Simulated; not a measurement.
Consider the substitution at a C–C bond: `FC#CCCCl` + `[OH][AlH2]` → `[AlH2][O]CCCl` + `C#CF`.

Gas-phase electronic energies from the program, PBE0-D4/def2-TZVP geometries. CCSD(T)/CBS is the MP2 limit (def2-TZVPP, def2-QZVPP) plus CCSD(T) − MP2 in def2-TZVPP, frozen cores. This one scheme is used for every species. DFT in def2-TZVPP. Each species was taken in one conformer, which may not be the lowest.

```csv
level,ΔE (kcal/mol),difference from CCSD(T)/CBS
PBE-D4,15.5,0.4
ωB97X-V,14.2,-0.9
ωB97M-V,14.6,-0.5
r2SCAN,15.1,0.0
PBE0,16.0,0.9
HF/def2-TZVPP,13.0,-2.1
SCS-MP2/def2-TZVPP,15.4,0.3
CCSD(T)/def2-TZVPP,14.7,-0.4
MP2/def2-QZVPP,16.9,1.8
SCS-MP2/def2-QZVPP,15.7,0.6
CCSD(T)/CBS,15.1,0
```

Largest T1 diagnostic among the species: 0.013.

In def2-TZVPP, CCSD(T) changes the Hartree–Fock value by +1.7 kcal/mol (the triples alone add +0.1 kcal/mol) and MP2 changes it by +3.7 kcal/mol.

CCSD(T)/CBS has its own doubt, a few kJ/mol and more with outer-core shells, so smaller differences from it don't rank the levels.

Wall-clock times of runs on species here: CCSD(T)/def2-TZVPP single point (4 runs), 2.9 s to 3.2 min each. They ran on 2 to 4 threads of various AMD EPYC, Arm Neoverse and Intel Xeon processors (where recorded). Some shared hosts; development build.
